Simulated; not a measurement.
A set of 12 reactions (ligand exchange), with CCSD(T)/CBS values in kJ/mol:

```csv
reaction,ΔE
`C=C[Si](O)(O)F` + HCl → `O[Si](O)(F)Cl` + `C=C`,-90.7
`CB(N)CCl` + H₂S → `CB(S)CCl` + NH₃,35.3
`C=C[Si](N)(O)[SiH3]` + HCl → `C=C[Si](N)(O)Cl` + SiH₄,-120.9
`C=C(I)BC` + `C[SiH2]N` → `CBN[SiH2]C` + `C=CI`,-100.7
`CN(C)[Si]O` + HBr → `O[Si]Br` + `CNC`,-33.9
`[OH][Hf]([OH])([Cl])[Cl]` + HI → `[OH][Hf]([Cl])([Cl])[I]` + H₂O,-20.2
`[OH][GeH]1[O][SiH2]1` + NH₃ → `[NH2][GeH]1[O][SiH2]1` + H₂O,20.4
`[NH]=[W](=[NH])([OH])[OH]` + CH₃OH → `C[O][W](=[NH])(=[NH])[OH]` + H₂O,-11.2
`C[S][Zn][CH](C)C` + H₂S → `C[S][Zn][SH]` + `CCC`,-135.4
`N#[C][Ge]([F])([F])[Cl]` + HCl → `N#[C][Ge]([F])([Cl])[Cl]` + H–F,-12.9
`C[SiH2]C[SiH2]F` + HCl → `C[SiH2]C[SiH2]Cl` + H–F,34.3
`[BH2][AlH][CH2]OC` + H–F → `CO[CH2][AlH][F]` + BH₃,-218.4
```

Isolated molecules relaxed with PBE0-D4/def2-TZVP; ΔE leaves out vibrations. CBS: MP2 limit from def2 TZ/QZ plus the TZ coupled-cluster correction, frozen cores. This one scheme is used for every species. DFT in def2-TZVPP. B3LYP here is the variant with VWN-RPA as its local correlation; programs differ in this. Elements past krypton have def2 core potentials. For Br, Ge, Hf, I, W outer-core shells are correlated without core-valence functions, which leaves a few kJ/mol of doubt a bond. Scalar relativity is left out up to krypton. Each species was taken in one conformer, which may not be the lowest.

(1) Give the mean, mean absolute and largest difference (level minus CCSD(T)/CBS, kJ/mol) for: PBE-D4, r2SCAN-D4, B3LYP-D4, B2PLYP, PBE, r2SCAN, PBE0, CCSD/def2-TZVPP, CCSD(T)/def2-TZVPP, HF/def2-QZVPP, MP2/def2-QZVPP, SCS-MP2/def2-QZVPP, MP2/CBS(def2), CCSD/CBS(def2). (Best estimate.)

The largest T1 diagnostic in the set is 0.020, for `[NH]=[W](=[NH])([OH])[OH]` (customary mark 0.02).

CCSD(T)/CBS is a level of theory with its own doubt, and the functionals carry their triple-zeta basis error, so these figures describe this set and don't rank the functionals.

## Answers

(1) The calculation gave: 
```json
{"level": "PBE-D4", "mean": "5.4", "mean absolute": "7.9", "largest": "38.0"}
{"level": "r2SCAN-D4", "mean": "2.6", "mean absolute": "4.3", "largest": "13.2"}
{"level": "B3LYP-D4", "mean": "2.8", "mean absolute": "3.7", "largest": "11.4"}
{"level": "B2PLYP", "mean": "1.2", "mean absolute": "5.4", "largest": "-12.8"}
{"level": "PBE", "mean": "5.3", "mean absolute": "7.9", "largest": "32.7"}
{"level": "r2SCAN", "mean": "2.5", "mean absolute": "4.8", "largest": "11.8"}
{"level": "PBE0", "mean": "1.9", "mean absolute": "5.0", "largest": "19.6"}
{"level": "CCSD/def2-TZVPP", "mean": "2.5", "mean absolute": "4.7", "largest": "9.2"}
{"level": "CCSD(T)/def2-TZVPP", "mean": "2.9", "mean absolute": "3.6", "largest": "7.8"}
{"level": "HF/def2-QZVPP", "mean": "-4.7", "mean absolute": "17.4", "largest": "-52.8"}
{"level": "MP2/def2-QZVPP", "mean": "-3.1", "mean absolute": "4.5", "largest": "-11.3"}
{"level": "SCS-MP2/def2-QZVPP", "mean": "-1.5", "mean absolute": "3.7", "largest": "-20.3"}
{"level": "MP2/CBS(def2)", "mean": "-4.3", "mean absolute": "5.1", "largest": "-11.6"}
{"level": "CCSD/CBS(def2)", "mean": "-0.5", "mean absolute": "2.8", "largest": "-7.8"}
```

Wall times of runs on species here (2 to 16 atoms): PBE-D4/def2-TZVPP single point (39 runs), 0.2 to 8.5 s each on 2 to 4 threads, plus one NVIDIA H100 GPU for 4 of the runs; B3LYP-D4/def2-TZVPP single point (39 runs), 0.25 to 16 s each on 2 to 4 threads, plus one NVIDIA H100 GPU for 4 of the runs; r2SCAN-D4/def2-TZVPP single point (39 runs), 0.45 to 16 s each on 2 to 4 threads, plus one NVIDIA H100 GPU for 4 of the runs; MP2/def2-QZVPP single point (25 runs), 4.1 to 60 s each on 2 to 4 threads, plus one NVIDIA H100 GPU for 3 of the runs; PBE0-D4/def2-TZVP relaxation (39 runs), 0.6 s to 2.4 min each on 2 to 4 threads, plus one NVIDIA H100 GPU for 5 of the runs; PBE0-D4/def2-TZVP vibrational analysis (29 runs), 0.8 s to 3.6 min each on 2 to 4 threads, plus one NVIDIA H100 GPU for one of the runs. They ran on various AMD EPYC, Arm Neoverse and Intel Xeon processors (where recorded). Some hosts and some GPUs were shared, and the program was a development build.
